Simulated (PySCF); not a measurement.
**Ce(OCH3)3: from a saddle point downhill**

PySCF 2.14.0, RKS PBE, Ce lcecp-1-SVP with ECP47, O def2-SVP, C def2-SVP, H def2-SVP; non-relativistic Hamiltonian with scalar-relativistic core potentials where named; density fitting; no spin-orbit coupling. Relaxed within the symmetry of its start, the geometry (C3h) is

```xyz
16

Ce    0.0000    0.0000    0.0000
O     2.1756    0.0039    0.0000
C     3.5670   -0.0018    0.0000
H     3.9895    0.5181   -0.8950
H     3.9895    0.5181    0.8950
H     3.9900   -1.0369    0.0000
O    -1.0912    1.8821    0.0000
C    -1.7819    3.0900    0.0000
H    -2.4434    3.1960   -0.8950
H    -2.4434    3.1960    0.8950
H    -1.0970    3.9739    0.0000
O    -1.0844   -1.8861    0.0000
C    -1.7850   -3.0882    0.0000
H    -1.5461   -3.7141   -0.8950
H    -1.5461   -3.7141    0.8950
H    -2.8930   -2.9370    0.0000
```

and its lowest harmonic modes are -57, -57, -57, -32, 42, 42 cm⁻¹ (negative: unstable). It was moved along the lowest mode and relaxed again, within the group C3 that the move left.

Q: Where does it end, and how much lower?

A: In C3, 0.056 eV lower, after 23 steps:
```xyz
16

Ce    0.0000    0.0000    1.1655
O     2.0670    0.0185    0.5340
C     3.3043    0.0059   -0.1018
H     3.3652    0.7614   -0.9226
H     4.1372    0.2375    0.6069
H     3.5371   -0.9882   -0.5568
O    -1.0495    1.7808    0.5340
C    -1.6573    2.8587   -0.1018
H    -2.3420    2.5337   -0.9226
H    -2.2743    3.4642    0.6069
H    -0.9127    3.5573   -0.5568
O    -1.0175   -1.7993    0.5340
C    -1.6470   -2.8646   -0.1018
H    -1.0232   -3.2950   -0.9226
H    -1.8629   -3.7017    0.6069
H    -2.6243   -2.5691   -0.5568
```

Q: How do the contacts change?

A: 
```json
{"contact": "Ce1–O2 (OCH3)", "saddle (Å)": "2.176", "end (Å)": "2.161"}
{"contact": "Ce1–O7 (OCH3)", "saddle (Å)": "2.176", "end (Å)": "2.161"}
{"contact": "Ce1–O12 (OCH3)", "saddle (Å)": "2.176", "end (Å)": "2.161"}
```


No frequency check is given for the end, and other unstable modes may remain.

An lcecp potential fixes the number of 4f electrons, so in runs with it no electron can move into or out of that shell.

State: singlet in the valence, with the 4f electrons in the core potential.

Run times: 3 timed runs behind this (inputs of 16 atoms) needed 46 s to 4.3 min of wall time each, on 4 threads of Intel Xeon Platinum 8375C (Ice Lake). The hosts were shared with other jobs, which can slow a run.
